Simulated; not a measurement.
Reactions of C2H3BrO, SMILES `O=CCBr`.

Computed with an electronic-structure code on PBE0-D4/def2-TZVP structures; ΔE is electronic, products minus reactants. CBS: MP2 limit from def2 TZ/QZ plus the TZ coupled-cluster correction, frozen cores. This one scheme is used for every species. DFT in def2-TZVPP. For Br, Ga outer-core shells are correlated without core-valence functions, which leaves a few kJ/mol of doubt a bond. Scalar relativity is left out up to krypton. Each species was taken in one conformer, which may not be the lowest.

```
                                                       reaction  r2SCAN-D4 (eV)  CCSD(T)/CBS(def2) (eV)
                          `O=CCBr` + CH₄ → acetaldehyde + `CBr`            0.01                    0.02
                                `O=CCBr` + H–F → `FCBr` + `C=O`            0.74                    0.87
`O=CCBr` + `[CH3][GaH][CH3]` → `[CH3][Ga]([CH3])[CH]=O` + `CBr`            0.07                    0.04
                        `O=CCBr` + `CC=N` → `CC(=N)CBr` + `C=O`            0.10                    0.04
                             `O=CCBr` + `CBr` → `O=CCCBr` + HBr           -0.22                   -0.24
```

Largest T1 diagnostic: 0.015, for `C=O`.

Wall times of runs on species here (2 to 12 atoms): PBE0-D4/def2-TZVPP single point (13 runs), 0.15 to 11 s each; PBE0-D4/def2-TZVP vibrational analysis (10 runs), 1.2 to 84 s each. They ran on 2 to 4 threads of various AMD EPYC, Arm Neoverse and Intel Xeon processors (where recorded). Some hosts were shared, and the program was a development build.
